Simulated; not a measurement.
## Which is lower?

The two ends of one reaction step of C₂H₇BClN, singlet (PBE0-D4/def2-TZVP).

A:

```xyz
12
angstrom
B 1.0358 -1.3809 0.0580
C 0.7478 2.2493 -0.4571
N -0.1681 -1.5550 0.2640
C -1.5358 -1.7507 0.4978
H 0.0533 1.4412 -0.2288
Cl 2.6897 -1.1401 -0.2253
H 1.4978 2.3156 0.3308
H 0.2050 3.1919 -0.5226
H 1.2399 2.0462 -1.4080
H -1.7584 -2.8061 0.6837
H -2.1335 -1.4307 -0.3617
H -1.8734 -1.1806 1.3692
```

B:

B1  (0.657, 0.148, -0.121)
C2  (1.119, 1.615, -0.415)
N3  (-0.667, -0.187, 0.128)
C4  (-1.249, -1.477, 0.413)
H5  (-1.332, 0.570, 0.112)
Cl6  (1.893, -1.144, -0.108)
H7  (1.865, 1.936, 0.318)
H8  (0.298, 2.336, -0.402)
H9  (1.609, 1.674, -1.392)
H10  (-0.467, -2.234, 0.407)
H11  (-1.997, -1.750, -0.337)
H12  (-1.729, -1.488, 1.396)
(Å)

Program: an electronic-structure code. Basis: def2-TZVPP. Cores are frozen in the correlated methods. B3LYP uses VWN-RPA correlation.

Which structure is lower at CCSD(T), and by how much? (To be estimated.)

The calculation gives: B, by 159.9 kJ/mol (electronic energy, against the other). By their contacts, A is a complex of CH₃BClN ([CH3][N][B][Cl]) + CH₄ and B is C₂H₇BClN ([CH3][NH][B]([CH3])[Cl]).

All methods give the same order:

```json
{"method": "SPW92", "E(B) − E(A) (kJ/mol)": "-189.4"}
{"method": "PBE-D4", "E(B) − E(A) (kJ/mol)": "-157.1"}
{"method": "BLYP-D4", "E(B) − E(A) (kJ/mol)": "-136.3"}
{"method": "r2SCAN-D4", "E(B) − E(A) (kJ/mol)": "-165.2"}
{"method": "B97M-V", "E(B) − E(A) (kJ/mol)": "-159.9"}
{"method": "PBE0-D4", "E(B) − E(A) (kJ/mol)": "-172.4"}
{"method": "B3LYP-D4", "E(B) − E(A) (kJ/mol)": "-150.5"}
{"method": "r2SCAN0-D4", "E(B) − E(A) (kJ/mol)": "-175.8"}
{"method": "BHLYP-D4", "E(B) − E(A) (kJ/mol)": "-166.8"}
{"method": "CAM-B3LYP-D4", "E(B) − E(A) (kJ/mol)": "-160.8"}
{"method": "wB97X-V", "E(B) − E(A) (kJ/mol)": "-172.3"}
{"method": "wB97M-V", "E(B) − E(A) (kJ/mol)": "-166.4"}
{"method": "B2PLYP", "E(B) − E(A) (kJ/mol)": "-148.2"}
{"method": "PBE-QIDH", "E(B) − E(A) (kJ/mol)": "-175.2"}
{"method": "RPA on PBE", "E(B) − E(A) (kJ/mol)": "-154.7"}
{"method": "HF", "E(B) − E(A) (kJ/mol)": "-157.6"}
{"method": "MP2", "E(B) − E(A) (kJ/mol)": "-156.8"}
{"method": "CCSD", "E(B) − E(A) (kJ/mol)": "-162.0"}
{"method": "CCSD(T)", "E(B) − E(A) (kJ/mol)": "-159.9"}
```

No T1 diagnostic of these runs exceeds 0.012.

Labels in which every atom is bracketed show which atoms are joined, not bond orders.

For scale, one of the runs: CCSD(T)/def2-TZVPP, 264 basis functions, launched by `dft run in.yaml --threads 8 --pin off --events-out ev --progress --plain --max-ram 19148MiB`. Hardware: 8 CPU threads of an Intel Xeon Platinum 8488C, shared host. Wall time 45 s; peak host memory 6.6 GiB.
